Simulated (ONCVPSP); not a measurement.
# Pseudopotential generation for bromine: ONCV, LDA (Perdew-Wang 92), scalar-relativistic.

bromine, optimised norm-conserving Vanderbilt (ONCV), made with ONCVPSP 4.0.1 (LDA (Perdew-Wang 92), scalar-relativistic). Core [Ar] 3d10, reference 4s2 4p5. Waves: 4s: rc 1.55 bohr, ncon 4, nbas 9, qcut 4.8 1/bohr, 2 projectors, debl 2 Ha; 4p: rc 1.20 bohr, ncon 3, nbas 6, qcut 6.3 1/bohr, 2 projectors, debl 4 Ha; d scattering state at 0.47 Ha: rc 1.20 bohr, ncon 5, nbas 10, qcut 7.1 1/bohr, local. Local part: the d channel. Core correction: Teter function fitted to the true core (icmod 2), fcfact 0.65.

All-electron outer shells of the reference configuration (LDA (PZ), scalar-relativistic, ld1.x):

```
shell  level (eV)  outermost node (bohr)  outermost maximum (bohr)
   3p     -173.21                   0.21                      0.48
   3d      -67.00                      –                      0.43
   4s      -20.32                   0.67                      1.41
   4p       -8.01                   0.70                      1.66
```

Calculated quality:

```json
{
 "Cutoffs needed": "41 Ha and 108 Ha (the cutoffs (Ha) at which the residual kinetic energy of the hardest occupied pseudo-wave falls to 1 and 0.1 mHa per electron)",
 "Ghost test": "ghosts flagged at negative energy: s at -1806.6 eV, p at -111.7 eV; GHOST(+) flagged for s at 150.7 eV; a true bound ghost makes a file unfit for plane-wave use",
 "Largest excitation error": "-51 meV (all-electron minus pseudo) for 4s2 4p1, out of 4 test configurations",
 "rms error of d²Exc/dni dnj": "5.95 mHa without and 0.77 mHa with the model core"
}
```

Generation and tests took about 2.7 s on one core of a shared server CPU.
